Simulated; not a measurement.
Breaking the Pb1–H2 bond in BrHPb (SMILES [Br][PbH]) (multiplicity 1 held, fragments rigid). Energies count from the point at 1.861 Å.
Geometry at that point (charge 0, multiplicity 1):
```xyz
3

Pb    -0.444    -0.366     0.531
H     -1.641    -0.965    -0.761
Br     1.086     0.885    -1.223
```

```
level                                   energy at R = 5.954 Å (eV)  cost
--------------------------------------  --------------------------  ----
R-HF/def2-SVP                                                5.678     -
U-HF/def2-SVP                                                1.623     -
R-MP2/def2-SVP                                               3.219     -
U-MP2/def2-SVP                                               2.194     -
R-SCS-MP2/def2-SVP                                           2.778     -
U-SCS-MP2/def2-SVP                                           2.294     -
R-CCSD/def2-SVP                                              2.648     -
U-CCSD/def2-SVP                                              2.351     -
R-CCSD(T)/def2-SVP                                           1.865     -
U-CCSD(T)/def2-SVP                                           2.362     -
R-CCSDT/def2-SVP                                             2.392     -
R-CCSDT(Q)/def2-SVP                                          2.375     -
CASSCF(2,2)/def2-SVP                                         2.180     -
SC-NEVPT2 on CASSCF(2,2)/def2-SVP                            2.279    ×1
FIC-NEVPT4(SD) on CASSCF(2,2)/def2-SVP                       2.356    ×1
FIC-MRCISD on CASSCF(2,2)/def2-SVP                           2.365     -
FIC-MRCISD+Q on CASSCF(2,2)/def2-SVP                         2.380    ×1
```

The rows run from 1.623 (U-HF/def2-SVP) to 5.678 eV (R-HF/def2-SVP). In def2-SVP the value moves R-HF 5.678, R-MP2 3.219, R-CCSD 2.648, R-CCSD(T) 1.865, a shift of -3.812 from R-HF to R-CCSD(T). At this long bond R-CCSD ends too high and R-CCSD(T) falls too low (R-CCSDT(Q) gives 2.375 eV, FIC-MRCISD+Q 2.380 eV): this is a failure of these two methods on a closed-shell reference, not the bond's true energy.

Restricted levels (R-, RO-) in cc, def2 and unpolarised 6-31G sets keep to the state of the molecule at rest. U- levels take the lowest unrestricted solution at each point, which mixes spins at long bonds. Active spaces are followed from a long bond inwards. Levels need not reach the same state.

Cores are frozen in the correlated methods. Filled d and f shells under p-block atoms count as core.

Doubts at one or more of the structures used: a restricted determinant that unrestricted orbitals would lower (R-HF/def2-SVP, R-MP2/def2-SVP, R-SCS-MP2/def2-SVP, R-CCSD/def2-SVP, R-CCSD(T)/def2-SVP, R-CCSDT/def2-SVP, R-CCSDT(Q)/def2-SVP); a spin-contaminated determinant (U-HF/def2-SVP, U-MP2/def2-SVP, U-SCS-MP2/def2-SVP, U-CCSD/def2-SVP, U-CCSD(T)/def2-SVP); other coupled-cluster roots lie near (R-CCSD/def2-SVP, R-CCSD(T)/def2-SVP, R-CCSDT/def2-SVP, R-CCSDT(Q)/def2-SVP); T1 above 0.05 (R-CCSD/def2-SVP, R-CCSD(T)/def2-SVP, R-CCSDT/def2-SVP, R-CCSDT(Q)/def2-SVP).

Programs: an electronic-structure code with Gaussian orbitals. Values without a source in brackets are computed. In def2 rows elements past Kr take small-core potentials, without spin–orbit coupling.

Costs are rough ratios of core time to FIC-NEVPT4(SD) on CASSCF(2,2)/def2-SVP (about 6 s over the structures, on one shared machine); a dash marks a level with no comparable run of its own.
